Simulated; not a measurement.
Reactions of CH7ClSi2 (`[SiH3]C[SiH2]Cl`).

Program: an electronic-structure code. Geometries: PBE0-D4/def2-TZVP. ΔE: electronic, gas phase. CCSD(T)/CBS adds triple-zeta CCSD(T) − MP2 to the extrapolated MP2 energy (def2 sets, frozen cores). This one scheme is used for every species. def2 core potentials past Kr. For As, Br, Ga, I outer-core shells are correlated without core-valence functions, which leaves a few kJ/mol of doubt a bond. Scalar relativity is left out up to krypton. One conformer a species, not always the lowest.

**Question.** Order these by ΔE at CCSD(T)/CBS, lowest first. (An estimate is asked.)
A. `[SiH3]C[SiH2]Cl` + `B[AsH2]` → `B[AsH]C[SiH3]` + `[SiH3]Cl`
B. `[SiH3]C[SiH2]Cl` + `[OH][GaH][Br]` → `[SiH3][O][GaH][Br]` + `C[SiH2]Cl`
C. `[SiH3]C[SiH2]Cl` + `[OH][Al]([OH])[O][SiH3]` → `[OH][Al]([O][SiH3])[O][SiH3]` + `C[SiH2]Cl`
D. `[SiH3]C[SiH2]Cl` + `F[Si](F)(S)Cl` → `F[Si](F)(Cl)S[SiH2]Cl` + `C[SiH3]`
E. `[SiH3]C[SiH2]Cl` + HI → `[SiH3]C[SiH2]I` + HCl
F. `[SiH3]C[SiH2]Cl` + `FBN[SiH3]` → `FBN([SiH3])[SiH3]` + `C[SiH2]Cl`
G. `[SiH3]C[SiH2]Cl` + HI → `Cl[SiH2]CI` + SiH₄
H. `[SiH3]C[SiH2]Cl` + `CC=N` → `C/C=N\[SiH3]` + `C[SiH2]Cl`

**Answer.** C (-104.6 kJ/mol), B (-95.9 kJ/mol), D (-53.5 kJ/mol), F (-43.9 kJ/mol), H (-26.3 kJ/mol), E (+6.6 kJ/mol), A (+37.9 kJ/mol), G (+48.7 kJ/mol).

Largest T1 diagnostic: 0.014, for `B[AsH2]`.

Wall times of runs on species here (2 to 13 atoms): PBE0-D4/def2-TZVP relaxation (21 runs), 0.65 s to 2.7 min each on 2 to 8 threads, plus one NVIDIA H100 GPU for 2 of the runs; PBE0-D4/def2-TZVP vibrational analysis (16 runs), 1.5 s to 3.5 min each on 2 to 8 threads. They ran on various AMD EPYC, Arm Neoverse and Intel Xeon processors (where recorded). Some hosts and some GPUs were shared, and the program was a development build.
